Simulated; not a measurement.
Reactions of `CCCCCCl`.

Isolated molecules relaxed with PBE0-D4/def2-TZVP; ΔE leaves out vibrations. CCSD(T)/CBS adds triple-zeta CCSD(T) − MP2 to the extrapolated MP2 energy (def2 sets, frozen cores). This one scheme is used for every species. Elements past krypton have def2 core potentials. For Br, Sn outer-core shells are correlated without core-valence functions, which leaves a few kJ/mol of doubt a bond. Scalar relativity is left out up to krypton. Each species was taken in one conformer, which may not be the lowest.

(1) Order these by ΔE at CCSD(T)/CBS, lowest first. (An estimate is asked.)
A. `CCCCCCl` + `[CH3][SnH]([OH])[SH]` → `C[O][SnH]([CH3])[SH]` + `CCCCCl`
B. `CCCCCCl` + HBr → `CCCCBr` + `CCl`
C. `CCCCCCl` + `NCCN` → `CCC(N)CN` + `CCCCl`
D. `CCCCCCl` + H–F → `FCCCCl` + `CC`
E. `CCCCCCl` + `C#C` → `C#CCCCCC` + HCl
F. `CCCCCCl` + `[SiH3]NP` → `CCN([SiH3])P` + `CCCCl`

Largest T1 diagnostic: 0.013, for `C#C`.

Results:

(1) E (-36.7 kJ/mol), C (-10.5 kJ/mol), B (+16.4 kJ/mol), F (+27.3 kJ/mol), D (+44.7 kJ/mol), A (+59.0 kJ/mol).

Wall times of runs on species here: PBE0-D4/def2-TZVP vibrational analysis (12 runs), 1.2 s to 3.3 min each. They ran on 2 to 4 threads of various AMD EPYC, Arm Neoverse and Intel Xeon processors (where recorded), plus one NVIDIA H100 GPU for one of the runs. Some shared hosts and GPUs; development build.
